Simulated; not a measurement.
Reactions of AlBClH6NSi (`[SiH3][NH][AlH][BH]Cl`).

Gas-phase electronic energies from the program, PBE0-D4/def2-TZVP geometries. CBS: MP2 limit from def2 TZ/QZ plus the TZ coupled-cluster correction, frozen cores. This one scheme is used for every species, atoms too. For atomizations the MP2-based limit and the directly extrapolated one differ by several kJ/mol either way, and by 10 to 25 for some Ge, Se and Sn compounds, so smaller differences from it don't rank the levels. Functionals use def2-TZVPP. Open shells (•) are unrestricted, without spin–orbit coupling. Spin–orbit coupling would lower the free atoms: a little for Al, B, Cl, Si. def2 core potentials past Kr. For Se, Te outer-core shells are correlated without core-valence functions, so the limit isn't a true one: a few kJ/mol of doubt a bond, and 10 to 20 or more in all where bonds break to atoms. Scalar relativity is left out up to krypton. Each species was taken in one conformer, which may not be the lowest. Close contacts that the SMILES don't draw, and that count in the energies: O···B 1.66 Å in `BC(O)O`; O···B 1.70 Å in `BC(O)OBCl`.

```csv
reaction,CCSD(T)/CBS(def2) (eV)
`[SiH3][NH][AlH][BH]Cl` + `F[SiH3]` → `F[SiH2][AlH][NH][SiH3]` + `BCl`,-0.19
`[SiH3][NH][AlH][BH]Cl` + `BC(O)O` → `BC(O)OBCl` + `[AlH2][NH][SiH3]`,-1.60
`[SiH3][NH][AlH][BH]Cl` + `OC(F)(F)F` → `FC(F)(F)OBCl` + `[AlH2][NH][SiH3]`,?
`[SiH3][NH][AlH][BH]Cl` + H₂Te → `[SiH3][NH][AlH][TeH]` + `BCl`,-1.55
`[SiH3][NH][AlH][BH]Cl` → Al• + B• + Cl• + 6 H• + N• + Si•,?
`[SiH3][NH][AlH][BH]Cl` + H₂ → `[AlH2][NH][SiH3]` + `BCl`,-0.46
`[SiH3][NH][AlH][BH]Cl` + `OCS` → `SCOBCl` + `[AlH2][NH][SiH3]`,-1.81
`[SiH3][NH][AlH][BH]Cl` + H₂Se → `[SiH3][NH][AlH][SeH]` + `BCl`,?
`[SiH3][NH][AlH][BH]Cl` + H₂ → `[AlH2][BH]Cl` + `N[SiH3]`,0.99
`[SiH3][NH][AlH][BH]Cl` + H₂O → `[OH][AlH][NH][SiH3]` + `BCl`,-1.67
```

**Question.** Fill in the missing values. (An estimate is asked.)

**Answer.** Computed: `[SiH3][NH][AlH][BH]Cl` + `OC(F)(F)F` → `FC(F)(F)OBCl` + `[AlH2][NH][SiH3]`: -1.49 eV; `[SiH3][NH][AlH][BH]Cl` → Al• + B• + Cl• + 6 H• + N• + Si•: +35.74 eV; `[SiH3][NH][AlH][BH]Cl` + H₂Se → `[SiH3][NH][AlH][SeH]` + `BCl`: -1.59 eV.

Largest T1 diagnostic: 0.018, for Al•.

Wall-clock times of runs on species here (2 to 12 atoms): PBE0-D4/def2-TZVPP single point (20 runs), 0.05 to 3.9 s each on 2 to 4 threads; PBE0-D4/def2-TZVP relaxation (20 runs), 0.15 to 89 s each on 2 to 4 threads, plus one NVIDIA H100 GPU for one of the runs; CCSD(T)/def2-TZVPP single point (20 runs), 0.1 s to 3.2 min each on 2 to 4 threads, plus one NVIDIA H100 GPU for one of the runs; PBE0-D4/def2-TZVP vibrational analysis (15 runs), 0.15 s to 2.7 min each on 2 to 4 threads. They ran on various AMD EPYC, Arm Neoverse and Intel Xeon processors (where recorded). Some hosts and some GPUs were shared, and the program was a development build.
